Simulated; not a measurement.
Reactions of C$_{3}$H$_{6}$BFSi (`FC1=C[SiH2]BC1`).

Isolated molecules relaxed with PBE0-D4/def2-TZVP; ΔE leaves out vibrations. CBS: MP2 limit from def2 TZ/QZ plus the TZ coupled-cluster correction, frozen cores. This one scheme is used for every species, atoms too. No spin–orbit coupling; open shells (•) take unrestricted orbitals. Spin–orbit coupling would lower the free atoms: a little for B, C, F, Si. One conformer a species, not always the lowest.

**Question.** Order these by ΔE at CCSD(T)/CBS, lowest first. (An estimate is asked.)
A. `FC1=C[SiH2]BC1` → `C=C1[SiH2]CB1F`
B. `FC1=C[SiH2]BC1` → `CB1C=C(F)[SiH2]1`
C. `FC1=C[SiH2]BC1` → `C#C[SiH2]B(C)F`
D. `FC1=C[SiH2]BC1` → `C=CC1[SiH2]B1F`
E. `FC1=C[SiH2]BC1` → B• + 3 C• + F• + 6 H• + Si•

**Answer.** A (-1.97 eV), C (-1.14 eV), D (-0.28 eV), B (+0.04 eV), E (+48.89 eV).

Largest T1 diagnostic: 0.014, for B•.

Wall times of runs on species here (12 atoms): PBE0-D4/def2-TZVP relaxation (5 runs), 24 to 96 s each. They ran on 4 threads of Arm Neoverse V1 or Arm Neoverse V2. The hosts were shared with other jobs. The program was a development build.
